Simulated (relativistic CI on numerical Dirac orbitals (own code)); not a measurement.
**Line list: Forbidden lines, Bh LVIII**

Calculated at this level of theory: Dirac-Coulomb-Breit CI, orbitals from a KLI potential per configuration, model QED, unscaled Slater integrals (own radial code, finite nucleus).

CI space (outside the closed core [Ar] 3d10): 4s²4p⁶4d¹⁰4f⁴, 4s²4p⁶4d⁹4f⁵, 4s²4p⁶4d¹⁰4f³5s, 4s²4p⁵4d¹⁰4f⁵, 4s²4p⁶4d¹⁰4f³5p, 4s²4p⁶4d¹⁰4f²5s², 4s4p⁶4d¹⁰4f⁵, 4s²4p⁶4d⁹4f⁴5s, 4s²4p⁶4d¹⁰4f²5s5p, 4s²4p⁶4d¹⁰4f³5d, 4s²4p⁶4d⁹4f³5s², 4s²4p⁶4d¹⁰4f²5s5d, 4s²4p⁶4d¹⁰4f²5p², 4s²4p⁶4d¹⁰4f³5f, 4p⁶4d¹⁰4f⁶, 4s²4p⁶4d¹⁰4f³5g, 4s²4p⁶4d¹⁰4f²5p5d, 4s²4p⁶4d¹⁰4f³6s, 4s²4p⁵4d¹⁰4f³5s², 4s²4p⁶4d¹⁰4f³6d. Levels of other configurations are missing.

```tsv
λ vac (Å)	Lower	Upper	Type	A (s⁻¹)	log gf
312.70	4s²4p⁶4d¹⁰4f⁴ ⁵I5 [4]	4s²4p⁶4d¹⁰4f⁴ ⁵I5 [26]	M1	1.34e+05	-4.67
314.74	4s²4p⁶4d¹⁰4f⁴ ⁵I5 [4]	4s²4p⁶4d¹⁰4f⁴ ³H4 [25]	M1	1.43e+05	-4.72
317.50	4s²4p⁶4d¹⁰4f⁴ ³K6 [7]	4s²4p⁶4d¹⁰4f⁴ ³H5 [36]	M1	1.08e+05	-4.75
317.59	4s²4p⁶4d¹⁰4f⁴ ³K6 [7]	4s²4p⁶4d¹⁰4f⁴ ³I6 [35]	M1	1.07e+05	-4.68
334.06	4s²4p⁶4d¹⁰4f⁴ ³H4 [1]	4s²4p⁶4d¹⁰4f⁴ ³G3 [9]	M1	1.31e+05	-4.81
340.85	4s²4p⁶4d¹⁰4f⁴ ³G3 [9]	4s²4p⁶4d¹⁰4f⁴ ³F4 [33]	M1	1.05e+05	-4.78
343.21	4s²4p⁶4d¹⁰4f⁴ ³L7 [8]	4s²4p⁶4d¹⁰4f⁴ ³L8 [32]	M1	1.35e+05	-4.39
348.72	4s²4p⁶4d¹⁰4f⁴ ⁵I4 [5]	4s²4p⁶4d¹⁰4f⁴ ⁵I5 [26]	M1	3.90e+05	-4.11
351.26	4s²4p⁶4d¹⁰4f⁴ ⁵I4 [5]	4s²4p⁶4d¹⁰4f⁴ ³H4 [25]	M1	4.83e+05	-4.09
356.05	4s²4p⁶4d¹⁰4f⁴ ³M8 [10]	4s²4p⁶4d¹⁰4f⁴ ³M9 [30]	M1	2.83e+05	-3.99
356.48	4s²4p⁶4d¹⁰4f⁴ ⁵G3 [12]	4s²4p⁶4d¹⁰4f⁴ ³F4 [33]	M1	1.45e+05	-4.61
358.28	4s²4p⁶4d¹⁰4f⁴ ⁵F1 [6]	4s²4p⁶4d¹⁰4f⁴ ⁵F2 [27]	M1	3.97e+05	-4.42
372.41	4s²4p⁶4d¹⁰4f⁴ ³H4 [1]	4s²4p⁶4d¹⁰4f⁴ ⁵I4 [5]	M1	3.51e+05	-4.18
373.67	4s²4p⁶4d¹⁰4f⁴ ³G3 [9]	4s²4p⁶4d¹⁰4f⁴ ³G3 [28]	M1	1.84e+05	-4.57
374.59	4s²4p⁶4d¹⁰4f⁴ ⁵I5 [4]	4s²4p⁶4d¹⁰4f⁴ ⁵I6 [22]	M1	7.49e+05	-3.69
380.03	4s²4p⁶4d¹⁰4f⁴ ⁵G2 [11]	4s²4p⁶4d¹⁰4f⁴ ³G3 [28]	M1	3.50e+05	-4.28
391.52	4s²4p⁶4d¹⁰4f⁴ ³P2 [13]	4s²4p⁶4d¹⁰4f⁴ ⁵S2 [31]	M1	3.42e+05	-4.41
392.01	4s²4p⁶4d¹⁰4f⁴ ³I5 [14]	4s²4p⁶4d¹⁰4f⁴ ³H5 [36]	M1	1.65e+05	-4.38
392.15	4s²4p⁶4d¹⁰4f⁴ ³I5 [14]	4s²4p⁶4d¹⁰4f⁴ ³I6 [35]	M1	1.10e+05	-4.48
393.91	4s²4p⁶4d¹⁰4f⁴ ³G3 [9]	4s²4p⁶4d¹⁰4f⁴ ³H4 [25]	M1	1.85e+05	-4.41
394.54	4s²4p⁶4d¹⁰4f⁴ ³F2 [2]	4s²4p⁶4d¹⁰4f⁴ ⁵G3 [12]	M1	4.35e+05	-4.15
401.23	4s²4p⁶4d¹⁰4f⁴ ³L7 [8]	4s²4p⁶4d¹⁰4f⁴ ³M8 [24]	M1	1.24e+05	-4.29
408.04	4s²4p⁶4d¹⁰4f⁴ ³F2 [2]	4s²4p⁶4d¹⁰4f⁴ ⁵G2 [11]	M1	1.94e+05	-4.62
409.22	4s²4p⁶4d¹⁰4f⁴ ³M8 [10]	4s²4p⁶4d¹⁰4f⁴ ³M8 [24]	M1	2.66e+05	-3.94
409.68	4s²4p⁶4d¹⁰4f⁴ ³K6 [7]	4s²4p⁶4d¹⁰4f⁴ ⁵I7 [23]	M1	2.61e+05	-4.01
422.13	4s²4p⁶4d¹⁰4f⁴ ³L7 [8]	4s²4p⁶4d¹⁰4f⁴ ⁵I7 [23]	M1	1.68e+05	-4.17
424.65	4s²4p⁶4d¹⁰4f⁴ ³H4 [1]	4s²4p⁶4d¹⁰4f⁴ ⁵I5 [4]	M1	4.48e+05	-3.88
444.56	4s²4p⁶4d¹⁰4f⁴ ³F2 [2]	4s²4p⁶4d¹⁰4f⁴ ⁵F1 [6]	M1	2.14e+05	-4.72
445.56	4s²4p⁶4d¹⁰4f⁴ ³P0 [3]	4s²4p⁶4d¹⁰4f⁴ ⁵D1 [16]	M1	2.79e+05	-4.60
465.55	4s²4p⁶4d¹⁰4f⁴ ³K6 [7]	4s²4p⁶4d¹⁰4f⁴ ⁵I6 [22]	M1	7.08e+04	-4.52
```

Terms are leading LS components. Brackets give the number of a level in order of energy, since labels repeat. The list gives strong lines, with weight on those to low levels, among the lowest 400 of 9864 levels, so that lines to higher ones, which can be the strongest, are missing. Levels whose partners in the same complex of configurations lie outside the list can be far off, and so can their lines. Rates are taken at the computed energies, electric ones in the length gauge.

At this charge energies of transitions that change n are usually good to better than 1 %, and those within a shell (Δn = 0) to a few per cent.

LS names give the leading component of a level, which can be under half, so a name can repeat, a term be missing and a line seem to break the LS rules.

Time and hardware: the run behind this took 14 s on one thread (processor not recorded).
